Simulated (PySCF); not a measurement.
# The 9-electron isoelectronic series, spin-free X2C

Calculated with PySCF 2.14 from differences of total energies of unrestricted determinants, without spin-orbit coupling. Each ion has its own even-tempered basis scaled to its charge (17s14p5d5f4g for the first); frozen: nothing. Ionisation energies in eV, correlation energies of the ion in mhartree.

```tsv
ion	configuration	UHF	LDA	PBE	PBE0	r2SCAN	MP2 (all electrons)	E_corr MP2	NIST (with spin-orbit, Breit and QED)
Rf⁹⁵⁺	[He] 2s2 2p5 (2P)	35591.6	35580.1	35589.9	35590.8	35599.7	35593.8	-505.5	33600 ± 400 (t)
Db⁹⁶⁺	[He] 2s2 2p5 (2P)	36390.9	36379.2	36389.2	36390.1	36399.2	36393.1	-511.7	34300 ± 400 (t)
Sg⁹⁷⁺	[He] 2s2 2p5 (2P)	37201.6	37189.8	37200.0	37200.9	37210.1	37203.9	-518.0	35000 ± 400 (t)
Hs⁹⁹⁺	[He] 2s2 2p5 (2P)	38858.0	38845.9	38856.5	38857.3	38866.8	38860.3	-531.8	36400 ± 500 (t)
Mt¹⁰⁰⁺	[He] 2s2 2p5 (2P)	39703.9	39691.6	39702.4	39703.2	39712.9	39706.1	-539.3	37200 ± 500 (t)
Ds¹⁰¹⁺	[He] 2s2 2p5 (2P)	40561.8	40549.4	40560.4	40561.2	40571.0	40564.1	n/a	37900 ± 500 (t)
```

Question: Interpolate the row of Bh⁹⁸⁺.

Answer: configuration [He] 2s2 2p5 (2P); UHF 38024.0; LDA 38012.0; PBE 38022.4; PBE0 38023.3; r2SCAN 38032.6; MP2 (all electrons) 38026.2; E_corr MP2 -524.8; NIST (with spin-orbit, Breit and QED) 35700 ± 500 (t).

Each ion has its own basis, which adds noise of up to about 0.1 % along the series.

NIST values marked (s) are semi-empirical, (t) theoretical. Open shells are high-spin determinants of the terms that Hund's rules give.

Spin-orbit coupling of the open shells is absent from the calculated values and included in NIST's; it grows fast with Z.

At high Z the X2C-1e correlation energies are inflated by the missing two-electron picture change in the 1s pairs.
